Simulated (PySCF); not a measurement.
Choosing a molecule for a target property.

Each SMILES stands for a single optimised conformer of the isolated species (atoms past krypton carry core potentials, spin–orbit coupling is left out); the electronic structure was computed with PySCF and density fitting.

Dipoles, sizes and rotational constants follow the conformer. The torsions of the flexible species, by atom-mapped SMILES:
- `[CH3:1][O:2][GeH:3]1[CH2:4][CH2:5][CH2:6]1`: C1–O2–Ge3–C4 173°
- `[CH3:1][CH2:2][C:3]([CH3:4])([CH3:5])[N:6]1[SiH2:7][NH:8][SiH2:9]1`: C1–C2–C3–C4 -179°, C2–C3–N6–Si7 49°
- `[CH2:1]=[CH:2][CH2:3][CH3:4]`: C1–C2–C3–C4 119°
- `[CH3:1][CH2:2][PH:3][CH2:4][CH3:5]`: C1–C2–P3–C4 169°, C2–P3–C4–C5 -169°
- `[F:1][C:2]1=[CH:3][C@@H:4]([C:5]([F:6])=[C:7]([F:8])[F:9])[O:10][CH2:11]1`: C3–C4–C5–F6 -114°

Question: Wanted: HOMO–LUMO gap above 9 eV (CAM-B3LYP/def2-SVPD) and vertical ionisation energy below 9.4 eV (ΔSCF CAM-B3LYP/def2-SVPD), at PBE0-D3(BJ)/def2-SVP geometries. Which candidate meets both?
A. `[H][In]([H])([H])<-[P](F)(F)F`
B. `C=CCC`
C. `CCC(C)(C)N1[SiH2]N[SiH2]1`
D. `[C-]#[N+]c1ccccc1`
E. `C=[CH][Au]<-[C-]#[O+]`
F. `C[O][GeH]1[CH2]C[CH2]1`

Answer: F. Computed values:
```
                      species  HOMO–LUMO gap  vertical ionisation energy
        C=[CH][Au]<-[C-]#[O+]        7.38 eV                     9.26 eV
            [C-]#[N+]c1ccccc1        8.43 eV                     9.51 eV
    CCC(C)(C)N1[SiH2]N[SiH2]1        8.66 eV                     8.43 eV
[H][In]([H])([H])<-[P](F)(F)F        9.39 eV                    10.55 eV
       C[O][GeH]1[CH2]C[CH2]1        9.90 eV                     9.36 eV
                        C=CCC       10.07 eV                     9.71 eV
```

Question: Wanted: static isotropic polarisability between 76 au and 80 au (CAM-B3LYP/def2-SVPD) and smallest rotational constant above 1.4 GHz (PBE0-D3(BJ)/def2-SVP), at PBE0-D3(BJ)/def2-SVP geometries. Which candidate meets both?
A. `CCPCC`
B. `[H][Ge]([H])([H])[S]C`
C. `FC1=C[C@@H](C(F)=C(F)F)OC1`
D. `C=CCC`
E. `[C-]#[N+]C1=CC=CC=C1`
F. `C[O][GeH]1[CH2]C[CH2]1`
G. `CCC(C)(C)N1[SiH2]N[SiH2]1`

Answer: A. Computed values:
| species | static isotropic polarisability | smallest rotational constant |
| --- | --- | --- |
| C=CCC | 52.0 au | 4.062 GHz |
| [H][Ge]([H])([H])[S]C | 67.4 au | 2.371 GHz |
| FC1=C[C@@H](C(F)=C(F)F)OC1 | 73.2 au | 0.642 GHz |
| CCPCC | 78.5 au | 1.539 GHz |
| C[O][GeH]1[CH2]C[CH2]1 | 81.1 au | 1.455 GHz |
| [C-]#[N+]C1=CC=CC=C1 | 85.9 au | 1.272 GHz |
| CCC(C)(C)N1[SiH2]N[SiH2]1 | 121.4 au | 0.809 GHz |

Question: Wanted: dipole moment below 0.3 D (CAM-B3LYP/def2-SVPD) and lowest triplet excitation (Tamm–Dancoff) above 4 eV (TDA CAM-B3LYP/def2-SVPD), at PBE0-D3(BJ)/def2-SVP geometries. Which candidate meets both?
A. `C[O][GeH]1[CH2]C[CH2]1`
B. `CCC(C)(C)N1[SiH2]N[SiH2]1`
C. `C[S][GeH3]`
D. `[C-]#[N+]c1ccccc1`
E. `C=CCC`

Answer: B. Computed values:
```
                  species  dipole moment  lowest triplet excitation (Tamm–Dancoff)
CCC(C)(C)N1[SiH2]N[SiH2]1         0.20 D                                   5.31 eV
                    C=CCC         0.40 D                                   4.37 eV
   C[O][GeH]1[CH2]C[CH2]1         1.13 D                                   6.28 eV
               C[S][GeH3]         1.51 D                                   4.92 eV
        [C-]#[N+]c1ccccc1         4.03 D                                   3.79 eV
```

Wall-clock times: PBE0-D3(BJ)/def2-SVP geometry optimisation (7 runs, 9 to 25 atoms), 12 s to 7.8 min each; TDDFT CAM-B3LYP/def2-SVPD (9 runs, 8 to 25 atoms), 13 s to 9.8 min each. They ran on one thread of various AMD EPYC and Arm Neoverse processors (where recorded). This isn't a like-for-like benchmark. Some hosts were shared with other jobs, which can slow a run.
